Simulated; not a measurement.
Cost and result up the ladder for Cu(acac)(hfac) (C10H8CuF6O4) (29 atoms). Total charge 0; doublet. Geometry: PBE-D4/def2-SVP.

```tsv
atom	x (Å)	y (Å)	z (Å)
C1	-0.5071	-0.7824	2.7551
C2	-0.0519	-0.7489	4.1974
C3	-1.6995	-1.4593	2.4130
C4	-2.1881	-1.5749	1.0923
C5	-3.4643	-2.3429	0.8282
C6	0.4706	0.8252	-2.7044
C7	-0.0365	0.8433	-4.1656
C8	1.6809	1.4767	-2.4015
C9	2.1891	1.4973	-1.0891
C10	3.5216	2.2354	-0.8210
Cu11	-0.0065	-0.0347	0.0226
F12	-1.2460	1.4330	-4.2249
F13	-0.1566	-0.4161	-4.6275
F14	0.7969	1.5141	-4.9909
F15	4.4215	1.3849	-0.2915
F16	3.3224	3.2398	0.0545
F17	4.0539	2.7609	-1.9462
O18	0.2701	-0.1826	1.9330
O19	-1.6373	-1.0771	0.0487
O20	-0.2977	0.1974	-1.9165
O21	1.6866	0.9785	-0.0481
H22	-0.8271	-1.1138	4.8954
H23	0.8552	-1.3799	4.3055
H24	0.2446	0.2839	4.4666
H25	-2.2749	-1.9314	3.2197
H26	-3.2457	-3.1866	0.1421
H27	-4.1844	-1.6851	0.3008
H28	-3.9262	-2.7322	1.7532
H29	2.2363	1.9776	-3.2008
```

The program on 2 threads of AMD EPYC 7R13 on a shared host and a share (18 GiB) of an NVIDIA H100 80GB HBM3. Times are rough, and most runs start from the orbitals of an earlier one. PBE0-D4/def2-TZVP serves as the yardstick here, not as an exact answer. Differences are given only for rows in sets of like size (and for xTB, whose basis is part of the method), since another set adds its own error. Binding counts from free atoms at the same level (C triplet, Cu doublet, F doublet, O triplet, H doublet; other spins of the atoms weren't run), without zero-point energy or a counterpoise term.

HSE06 is defined as in plane-wave codes, on full-range PBE exchange. Correlated methods freeze 29 core orbitals. The rows differ in basis, and correlated rows in double-zeta sets carry the largest basis error. Single mean-field runs in def2-TZVP are fitted with def2-universal-jkfit. No other spin state of charge 0 was run.

Run but left out: HF/STO-3G (⟨S²⟩ 2.03, where a pure state has 0.75).

Correlated methods converge slowly with the basis, most of all in double-zeta sets.

```
                         level  functions  wall time
              PBE0-D4/def2-SVP        351       13 s
               PBE-D4/def2-SVP        351       15 s
           r2SCAN-D4/def2-TZVP        713       17 s
             PBE0-D4/def2-TZVP        713       17 s
                  MP2/def2-SVP        351       17 s
PBE-D4/def2-TZVP (with forces)        713       18 s
            HSE06-D4/def2-TZVP        713       19 s
```

(1) Estimate what each level gives for the binding energy per atom (eV).

## Answers

(1) 
```
                         level  binding energy per atom (eV)  difference from PBE0-D4/def2-TZVP (eV)
              PBE0-D4/def2-SVP                          4.80                                       –
               PBE-D4/def2-SVP                          5.01                                       –
           r2SCAN-D4/def2-TZVP                          4.70                                    0.02
             PBE0-D4/def2-TZVP                          4.68                                    0.00
                  MP2/def2-SVP                          4.58                                       –
PBE-D4/def2-TZVP (with forces)                          4.87                                    0.18
            HSE06-D4/def2-TZVP                          4.69                                    0.00
```
